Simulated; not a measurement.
**Telling isomers of BCl2FHSi+ apart by their spectra**

These gas-phase data were calculated for one isomer of BCl2FHSi+ at PBE0-D3(BJ)/def2-SVP (harmonic, unscaled wavenumbers; equilibrium rotational constants with average atomic masses):

```
rotational constants            : 2.697, 1.675, 1.033 GHz
all wavenumbers above 1500 cm⁻¹ : 2727
```

Candidates:

(1) `FB[Si+](Cl)Cl`, a singlet
(2) `FB(Cl)[SiH+]Cl`, a singlet

Task: Which structure fits?

Result: Candidate (1). The band at 2727 cm⁻¹ lies where the B–H stretch is expected; (2) has no mode between 2350 and 2900 cm⁻¹.

The same quantities for all candidates:

```
     rotational constants (GHz)  wavenumbers above 1500 cm⁻¹  E above the lowest, PBE0-D3(BJ)/def2-SVP (kcal/mol)
(1)         2.697, 1.675, 1.033                         2729                                                  0.6
(2)          4.154, 1.186, 1.04                         2300                                                  0.0
```

Each candidate is one conformer. Programs: an electronic-structure code.

Run times: 4 timed runs behind this (inputs of 6 atoms) needed 55 s to 2.8 min of wall time each, on one thread of AMD EPYC (Zen 3). The hosts were shared, so the times are rough. The program was a development build.
